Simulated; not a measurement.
Reaction (ligand exchange at the Si–C bond): `C#CC([SiH3])[SiH3]` + `[OH][GeH2][O][SiH3]` → `[SiH3][O][GeH2][O][SiH3]` + `C#CC[SiH3]`

Calculated with an electronic-structure code (gas phase, PBE0-D4/def2-TZVP geometries, no zero-point term in ΔE). CCSD(T)/CBS is the MP2 limit (def2-TZVPP, def2-QZVPP) plus CCSD(T) − MP2 in def2-TZVPP, frozen cores. Functionals use def2-TZVPP. For Ge outer-core shells are correlated without core-valence functions, which leaves a few kJ/mol of doubt a bond. Scalar relativity is left out up to krypton. Each species was taken in one conformer, which may not be the lowest.

| species | r2SCAN energy (Eh) |
| --- | --- |
| `C#CC([SiH3])[SiH3]` | -697.97075 |
| `[OH][GeH2][O][SiH3]` | -2520.60188 |
| `[SiH3][O][GeH2][O][SiH3]` | -2811.31360 |
| `C#CC[SiH3]` | -407.29449 |

Q: Work out ΔE.

A: ΔE = (-2811.31360) + (-407.29449) − (-697.97075) − (-2520.60188) = -0.03546 Eh = -0.96 eV. CCSD(T)/CBS gives -0.99 eV.

Largest T1 diagnostic among the species: 0.012.

From PBE to PBE0 (25 % exact exchange), in def2-TZVPP and without D4, ΔE moves by −0.06 eV. The D4 term adds +0.03 eV with B3LYP and +0.02 eV with PBE0; it sums over pairs of atoms, weighted by their polarisabilities, and B3LYP, whose exchange is more repulsive, gets the larger term.

B3LYP here is the variant with VWN-RPA as its local correlation; programs differ in this.

Wall-clock times of runs on species here (10 to 13 atoms): PBE0-D4/def2-TZVPP single point (4 runs), 2.4 to 4.1 s each; MP2/def2-QZVPP single point (4 runs), 16 to 31 s each; PBE0-D4/def2-TZVP vibrational analysis (2 runs), 1.9 to 2.3 min each; CCSD(T)/def2-TZVPP single point (4 runs), 52 s to 3.6 min each. They ran on 2 to 8 threads of various AMD EPYC and Arm Neoverse processors. The hosts were shared, and the program was a development build.
